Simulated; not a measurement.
Reactions of C₂H₁₁InSSi₂ (`CS[SiH]([SiH3])[CH2][InH2]`).

Isolated molecules relaxed with PBE0-D4/def2-TZVP; ΔE leaves out vibrations. CCSD(T)/CBS is the MP2 limit (def2-TZVPP, def2-QZVPP) plus CCSD(T) − MP2 in def2-TZVPP, frozen cores. This one scheme is used for every species, atoms too. DFT in def2-TZVPP. No spin–orbit coupling; open shells (•) take unrestricted orbitals. Spin–orbit coupling would lower the free atoms: a little for C, S, Si; strongly for In. Elements past krypton have def2 core potentials. Bonds to In are less sure, by a few kJ/mol each and by 10 to 20 or more in all where they break to atoms, as the def2 sets lack core-valence functions. Each species was taken in one conformer, which may not be the lowest. Close contacts that the SMILES don't draw, and that count in the energies: In···S 2.82 Å in `CS[SiH]([SiH3])[CH2][InH2]`; In···O 2.48 Å in `OC[CH2][InH2]`.

```
                                                                 reaction  PBE0-D4 (kJ/mol)  MP2/CBS(def2) (kJ/mol)
           `CS[SiH]([SiH3])[CH2][InH2]` → `[SiH3][CH2][InH2]` + `CS[SiH]`               214                     223
   `CS[SiH]([SiH3])[CH2][InH2]` + NH₃ → `N[CH2][InH2]` + `CS[SiH2][SiH3]`               150                     174
           `CS[SiH]([SiH3])[CH2][InH2]` → 2 C• + 11 H• + In• + S• + 2 Si•              5354                    5380
  `CS[SiH]([SiH3])[CH2][InH2]` + NH₃ → `CS[SiH](N)[SiH3]` + `[CH3][InH2]`                 2                      15
     `CS[SiH]([SiH3])[CH2][InH2]` + H₂ → `CS[SiH2][SiH3]` + `[CH3][InH2]`                32                      55
  `CS[SiH]([SiH3])[CH2][InH2]` + H–F → `CS[SiH](F)[SiH3]` + `[CH3][InH2]`               -74                     -60
`CS[SiH]([SiH3])[CH2][InH2]` + CH₃OH → `OC[CH2][InH2]` + `CS[SiH2][SiH3]`                68                      76
```

Question: Give the CCSD(T)/CBS values in the same order. (Estimate.)

Answer: the program gave: 206, 161, 5386, 10, 42, -69, 68 kJ/mol.

Largest T1 diagnostic: 0.016, for `CS[SiH]`.

Wall times of runs on species here (2 to 17 atoms): PBE0-D4/def2-TZVPP single point (13 runs), 0.05 to 8 s each on 2 to 4 threads, plus one NVIDIA H100 GPU for 2 of the runs; PBE0-D4/def2-TZVP vibrational analysis (9 runs), 0.15 s to 3.3 min each on 2 to 4 threads. They ran on various AMD EPYC, Arm Neoverse and Intel Xeon processors (where recorded). Some hosts and some GPUs were shared with other jobs. The program was a development build.
